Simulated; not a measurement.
Program: an electronic-structure code.

input.yaml

```yaml
accuracy: low
crystal:
  lattice:
    - [10.46, 0.0, 0.0]
    - [0.0, 15.69, 0.0]
    - [0.0, 0.0, 19.845]
  atoms:
    - { symbol: K, position: [0.25, 0.1666667, 0.0503905] }
    - { symbol: K, position: [0.75, 0.1666667, 0.0503905] }
    - { symbol: K, position: [0.25, 0.5, 0.0503905] }
    - { symbol: K, position: [0.75, 0.5, 0.0503905] }
    - { symbol: K, position: [0.25, 0.8333333, 0.0503905] }
    - { symbol: K, position: [0.75, 0.8333333, 0.0503905] }
    - { symbol: K, position: [0.02844158, -0.01419059, 0.11341139] }
    - { symbol: K, position: [0.59981224, -0.00471038, 0.1986627] }
    - { symbol: K, position: [0.05012018, 0.31847063, 0.20772783] }
    - { symbol: K, position: [0.48955527, 0.26728503, 0.19224952] }
    - { symbol: K, position: [0.05102513, 0.61095618, 0.21187097] }
    - { symbol: K, position: [0.52754832, 0.56560714, 0.21329172] }
    - { symbol: K, position: [0.20385154, 0.11079808, 0.26920944] }
    - { symbol: K, position: [0.77638078, 0.17924306, 0.32510127] }
    - { symbol: K, position: [0.3554354, 0.45185596, 0.32023928] }
    - { symbol: K, position: [0.77176568, 0.45622109, 0.37718584] }
    - { symbol: K, position: [0.26888111, 0.81890903, 0.31183216] }
    - { symbol: K, position: [0.78570173, 0.87859437, 0.32459502] }
    - { symbol: K, position: [-0.00426476, 0.01837623, 0.43639746] }
    - { symbol: K, position: [0.46024873, -0.02990826, 0.53257934] }
    - { symbol: K, position: [0.08482792, 0.2375977, 0.50273606] }
    - { symbol: K, position: [0.45407408, 0.31446186, 0.47348528] }
    - { symbol: K, position: [0.09096442, 0.63374751, 0.46996644] }
    - { symbol: K, position: [0.5042077, 0.6210229, 0.51117759] }
    - { symbol: Au, position: [0.28613983, 0.11897157, 0.42613252] }
basis:
  ecutwfc: 420.0
kpoints:
  mp_grid: { grid: [1, 1, 1] }
hamiltonian:
  xc: pbe
  dispersion: d3bj
scf:
  occupations: { method: fermi_dirac, width: 0.05 }
  lower_state_search: "off"
  max_iter: 50
md:
  timestep: 2
  n_steps: 25
  ensemble: nvt_langevin
  initial_velocities: maxwell_boltzmann
  seed: 614528
  friction: 0.01
  constraints: [{ sites: [0, 1, 2, 3, 4, 5] }]
```

Command:

```bash
$ dft run input.yaml --threads 4 --pin off --max-ram 10240MiB --backend cpu --events-out ev --progress --plain --runs-dir out
```

**Question.** What does the program answer?

**Answer.** The program refused the input.

```
Error: invalid value for `md.temperature`: is required — the nvt_* ensembles, npt_langevin and the maxwell_boltzmann velocity draw need a target temperature in K
```

Timing: the PBE-D3(BJ) dynamics run behind this (25 atoms in its input) lasted 0.03 s of wall time on 4 threads of AMD EPYC 9R14 (Zen 4). The host was shared, so the time is rough. The program was a development build.
